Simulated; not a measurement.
The calcium ion Ca2+, 18 electrons, occupied as [He] 2s2 2p5.75 3s2 3p6 4p0.25 (fractional occupations, a model configuration).

All-electron calculation, scalar-relativistic Kohn-Sham, BP86, spin-polarised, spherical densities, point nucleus; open shells are filled with parallel spins first. Program: a radial shooting solver on a logarithmic mesh with Libxc functionals.

Energy parts (hartree):
| part | energy |
|---|---|
| total | -676.78844 |
| kinetic | 681.44770 |
| electron-nucleus | -1593.49558 |
| Hartree | 270.79222 |
| exchange-correlation | -35.53277 |

Orbitals (lengths in bohr, moments of r in powers of bohr; r(90%) holds 90 % of the orbital's charge):
| orbital | occ. | eigenvalue (hartree) | <r^2> | r(90%) |
|---|---|---|---|---|
| 1s up | 1 | -146.3411 | 0.007938 | 0.137 |
| 1s down | 1 | -146.3175 | 0.007936 | 0.137 |
| 2s up | 1 | -16.18493 | 0.1556 | 0.564 |
| 2s down | 1 | -16.14433 | 0.1558 | 0.565 |
| 2p up | 3 | -13.29007 | 0.1310 | 0.536 |
| 2p down | 2.75 | -13.24347 | 0.1312 | 0.537 |
| 3s up | 1 | -2.40938 | 1.481 | 1.70 |
| 3s down | 1 | -2.40499 | 1.482 | 1.70 |
| 3p up | 3 | -1.69633 | 1.772 | 1.89 |
| 3p down | 3 | -1.69177 | 1.772 | 1.89 |
| 4p up | 0.25 | -0.43794 | 16.19 | 5.51 |

The highest occupied level is 4p up at -11.917 eV. Spin moment in Bohr magnetons: 0.5. Summed over all electrons, <r^2> = 18.72 bohr^2, which gives a Langevin (diamagnetic) susceptibility term of -14.8 x 10^-6 cm^3/mol. The density falls to 0.001 e/bohr^3 at r = 3.21 bohr.

Run time: the calculation behind this took 0.12 s on one thread (processor not recorded).
